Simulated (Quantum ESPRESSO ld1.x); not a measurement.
Species: Po34+. Configuration: [Kr] 4d10 4f4. Method: Dirac Kohn-Sham, BLYP, spin-unpolarised, spherical densities, point nucleus; open shells are shared between the two j in proportion to 2j + 1; computed with ld1.x of Quantum ESPRESSO 7.5.

Spin-orbit splittings of the eigenvalues, e(l+1/2) - e(l-1/2), with zeta = 2 splitting/(2l+1) and mean radii in bohr:

shell  occ.  splitting (eV)  zeta (eV)  <r> j=l-1/2  <r> j=l+1/2
2p        6            2457       1638      0.05291      0.06208
3p        6               ?          ?       0.1581       0.1745
3d       10           117.6      47.02       0.1513       0.1562
4p        6           157.8      105.2       0.3514       0.3795
4d       10           31.69      12.67       0.3721       0.3801
4f        4           8.733      2.495       0.3559       0.3594

Estimate the 3p splitting.

Answer. 556.8 eV (zeta = 371.2 eV).

Time and hardware: the run behind this took 1.6 s of wall time on one thread (processor not recorded).
